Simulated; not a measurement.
Input (RI-MP2/cc-pVTZ):
A basis named .json is the Basis Set Exchange file of that set.

Input:
```yaml
crystal:
  periodic: [false, false, false]
  atoms:
    - {symbol: C, position_ang: [-2.26044247, -0.24252192, -0.05340764]}
    - {symbol: C, position_ang: [-0.82067744, 0.26253588, -0.14936143]}
    - {symbol: C, position_ang: [0.25189949, -0.73028271, 0.27140453]}
    - {symbol: C, position_ang: [1.80661687, -0.21263278, 0.18673843]}
    - {symbol: O, position_ang: [1.88073195, 0.95322808, -0.21320112]}
    - {symbol: H, position_ang: [-2.41248798, -1.12662500, -0.68090014]}
    - {symbol: H, position_ang: [-2.99188114, 0.51702024, -0.36955268]}
    - {symbol: H, position_ang: [-2.51031043, -0.53279875, 0.97215867]}
    - {symbol: H, position_ang: [-0.70816362, 1.17081772, 0.45296133]}
    - {symbol: H, position_ang: [-0.61206232, 0.58579998, -1.17528924]}
    - {symbol: H, position_ang: [0.11025669, -1.05757532, 1.31186212]}
    - {symbol: H, position_ang: [0.21441439, -1.64505429, -0.33787460]}
basis:
  gaussian:
    orbitals: cc-pVTZ
    fitting: {mean_field: def2-universal-jkfit, correlation: cc-pVTZ-RIFIT.json}
total_charge: -1
magnetization: {spin_polarized: false}
correlation: {method: mp2, electrons: outside_noble_gas}
```

End of the output:

```
integrals: 0.25 GiB planned
503 factors; integrals over basis functions are off by at most 9.5e-1 eV
mean field: 0.69 GiB planned
mean field evaluation 1: about -6266.8601 eV, gradient 3.1e1 eV
mean field evaluation 2: about -6269.1364 eV, gradient 1.6e1 eV
mean field evaluation 4: about -6269.6718 eV, gradient 1.0e0 eV
mean field evaluation 8: about -6269.6792 eV, gradient 1.4e-6 eV
mean field -6269.67916144 eV, -230.4064594419 hartree, gradient 1.4e-6 eV, S^2 0.000000; 0 other end points of the search recorded, 0 dependent functions left out
5 core orbitals not correlated
615 factors; their error is unknown
reference -6269.67916144 eV, -230.4064594419 hartree; 15, 15 occupied and 228, 228 virtual orbitals, 615 factors
second order -25.10773323 eV of doubles, -0.00000000 eV of singles
Total energy: -6294.78689467 eV, -231.3291516193 hartree
```

It need not be the lowest isomer of its formula. Whether it binds its extra electron was not tested at this geometry.
